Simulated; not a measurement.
Results of a calculation; reference values are marked as such.
Species: the chromium ion Cr+. Configuration: [Ne] 3s1 3p6 3d6 (not the ground configuration). Code: a radial shooting solver on a logarithmic mesh with Libxc functionals. Model: non-relativistic Kohn-Sham, RPBE, spin-unpolarised, spherical densities, point nucleus.

Local quantities along the radius. ELF = 1/(1 + alpha^2) is the electron localisation function; alpha = (tau - tau_W)/tau_unif compares the Pauli kinetic energy density with that of the uniform gas.

```
   r/bohr * ELF (the largest magnitude, 1, reaches the edge; | marks zero)
 0.002097 |                                                      *
 0.002384 |                                                      *
 0.002688 |                                                      *
 0.003055 |                                                      *
 0.003444 |                                                      *
 0.003914 |                                                      *
 0.004413 |                                                      *
 0.005016 |                                                      *
 0.005656 |                                                      *
 0.006428 |                                                      *
 0.007247 |                                                      *
 0.008237 |                                                      *
 0.009287 |                                                      *
  0.01056 |                                                      *
    0.012 |                                                      *
  0.01353 |                                                      *
  0.01537 |                                                      *
  0.01733 |                                                      *
   0.0197 |                                                      *
  0.02221 |                                                      *
  0.02525 |                                                      *
  0.02846 |                                                      *
  0.03235 |                                                     *
  0.03648 |                                                     *
  0.04146 |                                                    *
  0.04674 |                                                   *
  0.05312 |                                                *
  0.06038 |                                          *
  0.06808 |                                  *
  0.07737 |                        *
  0.08724 |                  *
  0.09915 |              *
   0.1118 |               *
   0.1271 |                   *
   0.1433 |                          *
   0.1628 |                                  *
   0.1836 |                                        *
   0.2086 |                                           *
   0.2371 |                                            *
   0.2674 |                                            *
   0.3039 |                                        *
   0.3426 |                              *
   0.3894 |                 *
   0.4391 |         *
    0.499 |        *
   0.5626 |             *
   0.6395 |                        *
    0.721 |                                 *
   0.8195 |                                      *
   0.9239 |                                       *
     1.05 |                                     *
    1.193 |                                  *
    1.346 |                            *
    1.529 |                     *
    1.724 |              *
     1.96 |        *
     2.21 |     *
    2.511 |   *
    2.832 | *
    3.218 |*
    3.629 |*
    4.124 *
     4.65 *
    5.285 *
```

On this mesh the ELF has minima near r = 0.099, 0.50 bohr, which separate the shells, and maxima near 0.24 (0.83), 0.92 (0.72).

The calculation behind this took 0.12 s on one thread (processor not recorded).
